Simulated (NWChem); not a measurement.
```json
[
 {"": "A", "SMILES": "F[C@H]1CC(F)=C1", "formula": "C4H4F2", "geometry optimised at": "B3LYP/6-31G* (spherical d)"},
 {"": "B", "SMILES": "C1O[SiH2]O1", "formula": "CH4O2Si", "geometry optimised at": "B3LYP/6-31G* (spherical d)"},
 {"": "C", "SMILES": "CC=C=CN", "formula": "C4H7N", "geometry optimised at": "B3LYP/6-31G* (spherical d)"},
 {"": "D", "SMILES": "O[Si]OC", "formula": "CH4O2Si, singlet", "geometry optimised at": "B3LYP/6-31G* (spherical d)"}
]
```

Q: Rank by solvation free energy in water, lowest first, as NWChem gives it at B3LYP/6-31G* with SMD on gas-phase geometries. Flexible species stand in one conformer each, which need not be the lowest.

A: D (-4.7 kcal/mol), B (-3.7 kcal/mol), C (-2.7 kcal/mol), A (-0.1 kcal/mol)
